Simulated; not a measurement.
Reactions of C$_{5}$H$_{5}$F$_{5}$O$_{3}$Ti, SMILES `CC1=CC(C(F)(F)F)=[O+][Ti-]([OH])([F])([F])[O]1`.

Gas-phase electronic energies from the program, PBE0-D4/def2-TZVP geometries. CCSD(T)/CBS is the MP2 limit (def2-TZVPP, def2-QZVPP) plus CCSD(T) − MP2 in def2-TZVPP, frozen cores. def2 core potentials past Kr. For Ga, In, Se, Ti outer-core shells are correlated without core-valence functions, which leaves a few kJ/mol of doubt a bond. Scalar relativity is left out up to krypton. Each species was taken in one conformer, which may not be the lowest.

(1) Order these by ΔE at CCSD(T)/CBS, lowest first. (Estimate.)
A. `CC1=CC(C(F)(F)F)=[O+][Ti-]([OH])([F])([F])[O]1` + `C[Se][Ti]([OH])([F])[Cl]` → `C[Se][Ti]([OH])([F])[F]` + `CC1=CC(C(F)(F)F)=[O+][Ti-]([OH])([F])([Cl])[O]1`
B. `CC1=CC(C(F)(F)F)=[O+][Ti-]([OH])([F])([F])[O]1` + `[CH3][In]([CH3])[OH]` → `CC1=CC(C(F)(F)F)=[O+][In-]([CH3])([CH3])[O]1` + `[OH][Ti]([OH])([F])[F]`
C. `CC1=CC(C(F)(F)F)=[O+][Ti-]([OH])([F])([F])[O]1` + `[CH3][In]([SH])[Cl]` → `CC1=CC(C(F)(F)F)=[O+][Ti-]([CH3])([F])([F])[O]1` + `[OH][In]([SH])[Cl]`
D. `CC1=CC(C(F)(F)F)=[O+][Ti-]([OH])([F])([F])[O]1` + `B[C@H]1C[Si@H]1Cl` → `CC1=CC(C(F)(F)F)=[O+][Ti-]([OH])([F])([Cl])[O]1` + `B[C@@H]1C[Si@@H]1F`
E. `CC1=CC(C(F)(F)F)=[O+][Ti-]([OH])([F])([F])[O]1` + `[CH3][Ga]([CH3])[OH]` → `CC1=CC(C(F)(F)F)=[O+][Ga-]([CH3])([CH3])[O]1` + `[OH][Ti]([OH])([F])[F]`
F. `CC1=CC(C(F)(F)F)=[O+][Ti-]([OH])([F])([F])[O]1` + `B[Si](F)(F)[SiH3]` → `CC1=CC(C(F)(F)F)=[O+][Ti-]([F])([F])([F])[O]1` + `B[Si](O)(F)[SiH3]`

Largest T1 diagnostic: 0.023, for `[OH][Ti]([OH])([F])[F]`.

Answers

(1) B (-63.6 kJ/mol), E (-46.7 kJ/mol), D (-16.7 kJ/mol), F (-0.4 kJ/mol), A (+8.6 kJ/mol), C (+104.6 kJ/mol).

Wall times of runs on species here (6 to 23 atoms): PBE0-D4/def2-TZVPP single point (17 runs), 1.9 to 7 s each on 2 to 11 threads, plus one NVIDIA H100 GPU for 8 of the runs; PBE0-D4/def2-TZVP vibrational analysis (6 runs), 31 s to 2.1 min each on 2 to 4 threads, plus one NVIDIA H100 GPU for one of the runs. They ran on various AMD EPYC and Arm Neoverse processors (where recorded). Some hosts and some GPUs were shared, so the times are rough. The program was a development build.
